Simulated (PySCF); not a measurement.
Computed spectra and the visible range. Vertical TDDFT excitations of isolated species (PySCF; the level stands beside each; core orbitals frozen in the response), one conformer each, no solvent.

1. `c1cnc(C2CC2)nn1`
2. `P1(P)CCC(F)=C1`
3. `c1(cnncc1)C/C=N/[H]`
4. `C=Cc1cc(C)nnn1`
5. `c1cc(C2CC2)nnn1`
6. `C=C/C=P/P(C)C`
7. `CCn1nccc1C#N`
8. `Cc1pcc(F)s1`
9. `C=C(C)[P@H](C)=O`

Problem. For which of them does the calculation put a singlet between 380 and 750 nm?

Solution. 1 and 4.

1. (B3LYP/def2-SVPD on a GFN2-xTB geometry) 428 nm (f 0.004); 331 nm (f 0.000); 254 nm (f 0.048); 231 nm (f 0.001); 227 nm (f 0.000). S1 lies in the visible range (380 to 750 nm), at 428 nm, f = 0.0035; light of that wavelength is violet, and its complementary colour is yellow-green; a Tamm–Dancoff triplet lies at 556 nm, without intensity as long as spin–orbit coupling is left out.
2. (B3LYP/def2-SVPD on a GFN2-xTB geometry) 263 nm (f 0.073); 233 nm (f 0.049); 228 nm (f 0.030); 216 nm (f 0.027); 203 nm (f 0.067).
3. (B3LYP/def2-SVPD on a GFN2-xTB geometry) 368 nm (f 0.004); 333 nm (f 0.000); 250 nm (f 0.024); 246 nm (f 0.000); 226 nm (f 0.004). No computed singlet lies in the visible range (380 to 750 nm); the lowest, at 368 nm, stands 0.10 eV above its violet end (3.26 eV); a Tamm–Dancoff triplet lies at 466 nm, without intensity as long as spin–orbit coupling is left out.
4. (B3LYP/def2-SVPD on a GFN2-xTB geometry) 400 nm (f 0.000); 372 nm (f 0.004); 313 nm (f 0.002); 299 nm (f 0.001); 253 nm (f 0.030). S1 lies in the visible range (380 to 750 nm), at 400 nm, dark in the vertical dipole picture (f under 0.0005); light of that wavelength is violet, and its complementary colour is yellow-green; a Tamm–Dancoff triplet lies at 502 nm, without intensity as long as spin–orbit coupling is left out.
5. (CAM-B3LYP/def2-SVPD on a GFN2-xTB geometry) 344 nm (f 0.005); 309 nm (f 0.000); 280 nm (f 0.000); 261 nm (f 0.005); 220 nm (f 0.022). No computed singlet lies in the visible range (380 to 750 nm); the lowest, at 344 nm, stands 0.34 eV above its violet end (3.26 eV); a Tamm–Dancoff triplet lies at 468 nm, without intensity as long as spin–orbit coupling is left out.
6. (CAM-B3LYP/def2-SVPD on a GFN2-xTB geometry) 367 nm (f 0.036); 284 nm (f 0.501); 239 nm (f 0.085); 223 nm (f 0.077); 213 nm (f 0.012). No computed singlet lies in the visible range (380 to 750 nm); the lowest, at 367 nm, stands 0.11 eV above its violet end (3.26 eV); a Tamm–Dancoff triplet lies at 617 nm, without intensity as long as spin–orbit coupling is left out.
7. (CAM-B3LYP/def2-SVPD on a GFN2-xTB geometry) 210 nm (f 0.172); 205 nm (f 0.193); 197 nm (f 0.004); 190 nm (f 0.000); 169 nm (f 0.002).
8. (PBE0/def2-SVPD on a GFN2-xTB geometry) 265 nm (f 0.098); 247 nm (f 0.000); 239 nm (f 0.048); 232 nm (f 0.005); 212 nm (f 0.000).
9. (PBE0/def2-SVPD on a GFN2-xTB geometry) 210 nm (f 0.002); 204 nm (f 0.015); 175 nm (f 0.337); 171 nm (f 0.005); 170 nm (f 0.002).

Wall-clock times: TDDFT PBE0/def2-SVPD (2 runs, 11 to 15 atoms), 27 to 33 s each; TDDFT CAM-B3LYP/def2-SVPD (3 runs, 16 to 17 atoms), 55 to 80 s each; TDDFT B3LYP/def2-SVPD (4 runs, 14 to 16 atoms), 41 s to 2.1 min each. They ran on one thread of various Arm Neoverse and Intel Xeon processors (where recorded). Each time covers all that its run computed. Some hosts were shared with other jobs.
